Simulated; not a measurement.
Na2 (SMILES [Na][Na]), singlet, geometry from GFN2-xTB (such geometries of metal compounds can be far from the true shape), atoms displaced at random by about 0.05 Å a coordinate.

The program was given this input:
Input:
```yaml
crystal:
  periodic: [false, false, false]
  atoms:
    - {symbol: Na, position_ang: [-0.04601932, 0.07083209, -1.45826844]}
    - {symbol: Na, position_ang: [-0.06107124, 0.04941552, 1.44339457]}
basis:
  gaussian:
    orbitals: cc-pVTZ
hamiltonian:
  xc: pbe
relax: {}
```

### Question
What does this run give for the number of basis functions, Mulliken (on the basis functions themselves) charges in atom order, dipole moment, total energy at the end of the optimisation?

### Answer

```json
{
 "number_of_basis_functions": "68",
 "Mulliken (on the basis functions themselves) charges in atom order": "Na1 0.00, Na2 0.00",
 "dipole_moment": "0.00 D",
 "total_energy_at_the_end_of_the_optimisation": "-324.3602 Eh"
}
```
